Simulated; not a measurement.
Ionisation ladder of ruthenium, from Ru I to Ru XI. Each ion is in the ground configuration listed by NIST, and IE = E(next ion) - E(this ion). All-electron calculation, scalar-relativistic Kohn-Sham, PBEsol, spin-polarised, spherical densities, finite nucleus; open shells are filled with parallel spins first (spin-orbit coupling, left out, can overturn this in heavy ions); Fermi nuclear charge, rms radius 4.4809 fm. Program: a radial shooting solver on a logarithmic mesh with Libxc functionals.

species      configuration  E (hartree)  IE, Delta-SCF (eV)  IE, NIST (eV)       kind  error (eV)
Ru I          [Kr] 4d7 5s1  -4528.43082               7.810          7.361       exp.      +0.450
Ru II             [Kr] 4d7  -4528.14380              16.730           16.8  semi-emp.      -0.030
Ru III            [Kr] 4d6  -4527.52898              28.430         28.470  semi-emp.      -0.040
Ru IV             [Kr] 4d5  -4526.48419              45.989             45     theory      +0.989
Ru V              [Kr] 4d4  -4524.79411              60.949             59     theory      +1.949
Ru VI             [Kr] 4d3  -4522.55428              76.862             76     theory      +0.862
Ru VII            [Kr] 4d2  -4519.72966              93.610             93     theory      +0.610
Ru VIII           [Kr] 4d1  -4516.28957              111.08            110     theory        +1.1
Ru IX                 [Kr]  -4512.20728              179.45         178.41  semi-emp.        +1.0
Ru X     [Ar] 3d10 4s2 4p5  -4505.61265              200.20            198     theory        +2.2
Ru XI    [Ar] 3d10 4s2 4p4  -4498.25537              220.99            220     theory        +1.1

Reference values: NIST Atomic Spectra Database (exp. = measured, semi-emp. = semi-empirical, theory = theoretical value adopted there). Errors are taken from the NIST values before rounding. The ionisation energy per charge of the ion left behind rises most, in proportion, at Ru IX ([Kr]), from 13.886 to 19.939 eV. Against the entries that are not theoretical the mean signed error is +1.6 % and the largest +6.1 %. Open shells are spherical and high-spin; term and fine-structure splittings are not resolved.

Timing: 12 timed runs behind this needed 0.16 to 3.9 s of wall time each (median 0.18 s), on one thread (processor not recorded).
